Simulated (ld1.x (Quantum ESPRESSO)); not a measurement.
An odd input for ld1.x (Quantum ESPRESSO) 7.5 (Nb (Z = 41))

Command:

```bash
ld1.x < Nb.in > Nb.out
```

Input:

```
&input
   title='Nb', zed=41., rel=1, dft='PBE', iswitch=3,
   config='[Kr] 4d2 5s0 5p0',
   nld=3, rlderiv=2.70, eminld=-7.0, emaxld=5.0, deld=0.02
 /
 &inputp
   pseudotype=3, tm=.true., lloc=-1, rcloc=2.30,
   nlcc=.false.,
   file_pseudopw='Nb.UPF', file_wfcaegen='ae.wfc', file_wfcncgen='nc.wfc', file_beta='beta', file_chi='chi', file_wfcusgen='us.wfc'
 /
6
5S  1  0   0.00   0.00  2.25  2.50  0.0
5S  1  0   0.00   0.45  2.25  2.50  0.0
4P  2  1   6.00   0.30  1.65  2.10  0.0
5P  3  1   0.00   0.00  1.65  2.10  0.0
4D  3  2   2.00   0.00  1.40  1.60  0.0
4D  3  2   0.00   2.30  1.40  1.60  0.0
 &test
   configts(1)='4p6 4d2 5s0 5p0'
 /
```

Output:

```
Program LD1 v.7.5

 %%%%%%%%%%%%%%%%%%%%%%%%%%%%%%%%%%%%%%%%%%%%%%%%%%%%%%%%%%%%%%%%%%%%%%%%%%%%%%
     Error in routine ld1_readin (1):
     unbound states must be empty
 %%%%%%%%%%%%%%%%%%%%%%%%%%%%%%%%%%%%%%%%%%%%%%%%%%%%%%%%%%%%%%%%%%%%%%%%%%%%%%

     stopping ...
```

Q: This input was made by a single change from one that runs to its end. What was changed?

A: The change: an energy typed for the occupied state 4P. The program refuses the input: "ld1_readin: unbound states must be empty".
